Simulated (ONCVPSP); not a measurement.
Which change was made? (Th, ONCV)

```
Element                 : Th
Generator               : ONCVPSP 4.0.1
Type                    : optimised norm-conserving Vanderbilt (ONCV)
Functional              : PBE
Relativity              : scalar-relativistic
Frozen core             : [Xe] 4f14 5d10
Valence charge          : 12
Reference configuration : 6s2 6p6 6d3 7s1
Partial waves           : 6s+7s: rc 2.45 bohr, ncon 3, nbas 7, qcut 4.8 1/bohr, 2 projectors; 6p: rc 1.95 bohr, ncon 3, nbas 6, qcut 4.6 1/bohr, 2 projectors, debl 2.5 Ha; 6d: rc 4.00 bohr, ncon 3, nbas 7, qcut 3.4 1/bohr, 3 projectors, debl 2.5 Ha; f scattering state at 0.44 Ha: rc 3.85 bohr, ncon 4, nbas 8, qcut 3.3 1/bohr, 2 projectors, debl 1.5 Ha
Local potential         : polynomial inside 1.75 bohr (lpopt 5, dvloc0 0 Ha)
Core correction         : none
```

In the f channel the program set the typed energies aside and used -0.104, 1.396 Ha.

Cutoffs, loose and tight: the cutoffs (Ha) at which the residual kinetic energy of the hardest occupied pseudo-wave falls to 1 and 0.1 mHa per electron. They do not see the model core or the augmentation charge, which bear on the density cutoff. Test errors are all-electron minus pseudo excitation energies from the reference, over the configurations 6s2 6p6 6d2 7s2; 6s2 6p6 6d2 7s1; 6s2 6p6 6d2 7s0; 5f1 6s2 6p6 6d1 7s2; variants that change the core or the reference have their own tests.

The base gives: outcome: generated, projector energies reset by the program; cutoff, loose: 11 Ha; cutoff, tight: 29 Ha; bound ghosts: none; GHOST(+) flags above zero: s, p, d, f; largest test error (meV): +593.

(1) After one change the result is: outcome: generated, projector energies reset by the program; cutoff, loose: 27 Ha; cutoff, tight: 45 Ha; bound ghosts: none; GHOST(+) flags above zero: s, p, d, f; largest test error (meV): +593. Which change was it?
A. s: qcut 3.3; p: qcut 3.2; d: qcut 2.4; f: qcut 2.3
B. p: rc 2.72
C. reference 6s2 6p6 6d2 7s1
D. p: qcut 2.7

Results:

(1) D. The others give: p: rc 2.72 → outcome: generated, projector energies reset by the program; cutoff, loose: 8.1 Ha; cutoff, tight: 9.5 Ha; bound ghosts: none; GHOST(+) flags above zero: s, p, d, f; largest test error (meV): +593 | s: qcut 3.3; p: qcut 3.2; d: qcut 2.4; f: qcut 2.3 → outcome: failed: ERROR pspot: first pseudo wave function has node, program will stop | reference 6s2 6p6 6d2 7s1 → outcome: generated, projector energies reset by the program; cutoff, loose: 11 Ha; cutoff, tight: 29 Ha; bound ghosts: none; GHOST(+) flags above zero: s, p, d, f; largest test error (meV): +20.

Timing: 5 timed runs behind this (1 unconverged or failed) lasted 3.1 to 8.7 s of wall time each (median 8.4 s), on one thread (processor not recorded).
